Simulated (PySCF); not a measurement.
A species of formula C2H5BrOSi has this rotational fingerprint, computed with PBE0-D3(BJ)/def2-SVP geometry optimisation, gas phase (PySCF 2.14.0):

```
Rotational constants : A = 8689, B = 865.0, C = 798.1 MHz
Dipole components    : |μa| = 0.82 D, |μb| = 1.22 D, |μc| = 0.00 D
Inertial defect      : -9.18 u·Å²
κ                    : -0.98
```

Question: Which structure is it? (One computed conformer of each.)
A. `[CH2:1]=[CH:2][O:3][SiH2:4][Br:5]` with C1–C2–O3–Si4 13°, C2–O3–Si4–Br5 -71°
B. `[O:1]=[CH:2][CH2:3][SiH2:4][Br:5]` with O1–C2–C3–Si4 -1°, C2–C3–Si4–Br5 179°
C. `[O:1]=[CH:2][SiH2:3][CH2:4][Br:5]` with O1–C2–Si3–C4 -1°, C2–Si3–C4–Br5 180°

Answer: C. It is O=C[SiH2]CBr, a near-prolate asymmetric top, point group Cs. The candidates at the same level (rigid rotor, commonest isotopes):

| SMILES | A (MHz) | B (MHz) | C (MHz) | μa (D) | μb (D) | μc (D) | Δ (u·Å²) | point group | rotor |
| --- | --- | --- | --- | --- | --- | --- | --- | --- | --- |
| O=C[SiH2]CBr | 8689 | 865.0 | 798.1 | 0.82 | 1.22 | 0.00 | -9.18 | Cs | near-prolate asymmetric top |
| C=CO[SiH2]Br | 4763 | 1354 | 1133 | 0.88 | 0.46 | 0.66 | -33.30 | C1 | asymmetric top |
| O=CC[SiH2]Br | 10843 | 895.1 | 839.5 | 0.82 | 2.17 | 0.04 | -9.21 | – | near-prolate asymmetric top |

`O=CC[SiH2]Br` has A 25 % too high; `C=CO[SiH2]Br` has B 57 % too high. In the right answer the mirror of this Cs structure is the ab plane, so μc vanishes by symmetry (the 0.01 D computed is a residue). No structure here is proved a minimum.

Time and hardware: 3 timed runs behind this (PBE0-D3(BJ)/def2-SVP geometry optimisation; inputs of 10 atoms) took 33 s to 1.9 min of wall time each, on one thread of Arm Neoverse V1 (where recorded). Some hosts were shared with other jobs.
